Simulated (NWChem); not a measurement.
# CHCl2NOSi; SMILES Cl[Si]1(Cl)N=CO1

```xyz
7

Cl    -0.0188     1.1229     1.6755
Si    -0.0767    -0.0449     0.0000
Cl    -0.0188     1.1229    -1.6755
N     -1.1269    -1.4837     0.0000
C      0.0133    -2.1072     0.0000
O      1.1485    -1.3144     0.0000
H      0.1832    -3.2035     0.0000
```
Atoms are numbered in this order, from 1.

Level: PBE-D3(BJ)/def2-SVP (NWChem), optimised geometry, unscaled harmonic frequencies. 

List the harmonic frequencies with IR intensities, and the thermochemistry.


| frequency (cm⁻¹) | IR intensity (km/mol) |
|---|---|
| 146 | 1.0 |
| 171 | 2.1 |
| 172 | 0.1 |
| 228 | 3.2 |
| 408 | 0.6 |
| 436 | 14.6 |
| 570 | 27.9 |
| 648 | 250.2 |
| 732 | 182.3 |
| 920 | 58.6 |
| 946 | 9.6 |
| 1080 | 128.0 |
| 1237 | 2.2 |
| 1534 | 121.0 |
| 3072 | 11.7 |

The zero-point energy is 17.6 kcal/mol and the thermal correction to the enthalpy at 298.15 K (with zero-point energy) is 22.1 kcal/mol. The heat capacity Cv comes out as 20.5 cal/(mol K), the entropy at 298.15 K and 1 atm (symmetry number 1) is 81.9 cal/(mol K) and the dipole moment is 0.69 D.

Rigid rotor and harmonic oscillator.
